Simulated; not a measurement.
Consider the substitution at a C–Al bond: `[NH2][AlH][CH2][SiH3]` + HI → `[SiH3]CI` + `[NH2][AlH2]`.

Calculated with an electronic-structure code (gas phase, PBE0-D4/def2-TZVP geometries, no zero-point term in ΔE). CCSD(T)/CBS is the MP2 limit (def2-TZVPP, def2-QZVPP) plus CCSD(T) − MP2 in def2-TZVPP, frozen cores. This one scheme is used for every species. Functionals use def2-TZVPP. HSE06 is defined as in plane-wave codes. def2 core potentials past Kr. For I outer-core shells are correlated without core-valence functions, which leaves a few kJ/mol of doubt a bond. Each species was taken in one conformer, which may not be the lowest.

`[NH2][AlH][CH2][SiH3]`:

Cartesian coordinates in Å:
```
N -0.357 0.949 1.954
Al 0.090 -0.640 1.323
C -0.245 -1.012 -0.564
Si 0.334 0.333 -1.713
H -0.754 1.697 1.410
H -0.233 1.242 2.910
H 0.744 -1.676 2.328
H -1.326 -1.140 -0.707
H 0.227 -1.960 -0.841
H 0.091 0.024 -3.150
H 1.796 0.572 -1.545
H -0.367 1.612 -1.405
```

HI:

Cartesian coordinates in Å:
```
I 0.775 0.100 -0.193
H -0.775 -0.100 0.193
```

`[SiH3]CI`:

Z-matrix (Å, degrees):
```
Si
C 1 1.877
H 1 1.490 2 109.0
H 1 1.483 2 109.6 3 119.6
H 1 1.483 2 109.6 3 -119.6
I 2 2.141 1 109.8 3 -179.9
H 2 1.089 1 112.7 3 -61.9
H 2 1.089 1 112.7 3 62.1
```

`[NH2][AlH2]`:

```xyz
6

N    -0.933    0.075   -0.059
Al    0.824   -0.067    0.053
H    -1.536    0.370    0.692
H    -1.476   -0.127   -0.883
H     1.509    0.294    1.434
H     1.612   -0.546   -1.235
```

```tsv
level	ΔE (kJ/mol)	difference from CCSD(T)/CBS
LDA (SPW92)	69.2	12.6
revPBE-D4	60.1	3.5
BLYP-D4	56.7	0.1
r2SCAN-D4	67.1	10.5
r2SCAN0-D4	68.3	11.7
HSE06-D4	64.7	8.1
BHLYP-D4	61.3	4.7
ωB97X-V	61.5	4.9
ωB97M-V	64.6	8.0
r2SCAN	66.3	9.7
r2SCAN0	67.4	10.8
HF/def2-SVP	64.2	7.6
MP2/def2-SVP	67.8	11.2
CCSD/def2-SVP	68.8	12.2
CCSD(T)/def2-TZVPP	61.3	4.7
HF/def2-QZVPP	56.2	-0.4
CCSD(T)/CBS	56.6	0
```

Largest T1 diagnostic among the species: 0.011.

From BLYP to BHLYP (50 % exact exchange), in def2-TZVPP and without D4, ΔE moves by +5.8 kJ/mol. Leaving LDA and LC-ωPBE aside and taking each functional with its dispersion term where it has one, the values spread over 11.6 kJ/mol, from BLYP-D4 to r2SCAN0-D4. LDA lies +8.2 kJ/mol from PBE without D4.

CCSD(T)/CBS has its own doubt, a few kJ/mol and more with outer-core shells, so smaller differences from it don't rank the levels.

Wall-clock times of runs on species here (2 to 12 atoms): BLYP-D4/def2-TZVPP single point (4 runs), 0.3 to 2 s each; CCSD(T)/def2-SVP single point (4 runs), 0.35 to 4.8 s each; BHLYP-D4/def2-TZVPP single point (4 runs), 0.35 to 3.9 s each; wB97X-V/def2-TZVPP single point (4 runs), 0.9 to 7.6 s each; MP2/def2-QZVPP single point (2 runs), 19 to 29 s each; PBE0-D4/def2-TZVP vibrational analysis (4 runs), 3.6 s to 2.4 min each. They ran on 2 to 4 threads of Intel Xeon at 2.6 GHz or virtual AMD Turin (where recorded). Some hosts were shared, so the times are rough. The program was a development build.
